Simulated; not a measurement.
Consider the cleavage of the B–B bond: `BBCOC` + `CC(O)[SeH]` → `B[Se]C(C)O` + `BCOC`.

Gas-phase electronic energies from the program, PBE0-D4/def2-TZVP geometries. CBS: MP2 limit from def2 TZ/QZ plus the TZ coupled-cluster correction, frozen cores. DFT in def2-TZVPP. For Se outer-core shells are correlated without core-valence functions, which leaves a few kJ/mol of doubt a bond. Scalar relativity is left out up to krypton. Each species was taken in one conformer, which may not be the lowest.

```json
{"level": "r2SCAN-D4", "ΔE (kJ/mol)": "-118.3"}
{"level": "r2SCAN", "ΔE (kJ/mol)": "-117.9"}
{"level": "PBE0", "ΔE (kJ/mol)": "-114.6"}
{"level": "CCSD/CBS(def2)", "ΔE (kJ/mol)": "-117.0"}
```

Problem. What does CCSD(T)/CBS give? (Best estimate.)

Solution. The program gave: -121.7 kJ/mol. The listed levels differ from it by 3.4, 3.8, 7.1, 4.7 kJ/mol.

Largest T1 diagnostic among the species: 0.013.

In def2-TZVPP, CCSD(T) changes the Hartree–Fock value by −12.2 kJ/mol (the triples alone add −4.7 kJ/mol) and MP2 changes it by −21.2 kJ/mol.

CCSD(T)/CBS has its own doubt, a few kJ/mol and more with outer-core shells, so smaller differences from it don't rank the levels.

Wall times of runs on species here (10 to 13 atoms): PBE0-D4/def2-TZVPP single point (4 runs), 2.2 to 3.7 s each on 2 to 4 threads; PBE0-D4/def2-TZVP vibrational analysis, 2.5 min on 2 threads. They ran on Arm Neoverse V1 or Arm Neoverse V2. The hosts were shared, and the program was a development build.
